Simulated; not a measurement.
Program: an electronic-structure code.

Input file:

```yaml
crystal:
  periodic: [false, false, false]
  atoms:
    - { symbol: B, position_ang: [0.000243, 0.002559, -0.038427] }
    - { symbol: F, position_ang: [0.022756, 0.003505, 1.286282] }
    - { symbol: Cl, position_ang: [1.580102, -0.008172, -0.851189] }
    - { symbol: C, position_ang: [-1.355657, 0.003919, -0.814153] }
    - { symbol: H, position_ang: [-1.923153, -0.903385, -0.564963] }
    - { symbol: H, position_ang: [-1.975724, 0.847983, -0.484146] }
    - { symbol: H, position_ang: [-1.242868, 0.053591, -1.899104] }
basis:
  gaussian: { orbitals: "6-31G*" }
hamiltonian:
  xc: b3lyp
md:
  timestep: 50.0
  n_steps: 25
  ensemble: nve
  temperature: 400.0
  initial_velocities: maxwell_boltzmann
  seed: 811016
```

Command:

```bash
$ dft run input.yaml --threads 1 --pin off --max-ram 2048MiB --backend cpu --events-out ev --progress --plain --runs-dir out
```

What happens when this is run, and what is wrong with the input?

The time step is many times too long. The program accepted the input, but its numbers aren't properties of this system. The run was cut off at its time limit.

```
md step     0: t =     0.00 fs  T =   400.0 K  F+E_penalty+E_count = -17004.82498259 eV  E_kin = 0.258520 eV  conserved = -17004.56646259 eV  (24 SCF iters)
md step     1: t =    50.00 fs  T = 7562141.8 K  F+E_penalty+E_count = -16972.52591578 eV  E_kin = 4887.412188 eV  conserved = -12085.11372817 eV  (47 SCF iters)
Error: SIGTERM received: run cancelled behind 366 evaluations of the mean field
```

Run time: the B3LYP/6-31G* dynamics run behind this (7 atoms in its input) was stopped at its time limit after 90 s of wall time on one thread of AMD EPYC 7R43 (Zen 3), with a peak memory of 0.17 GiB. The host was shared, and the program was a development build.
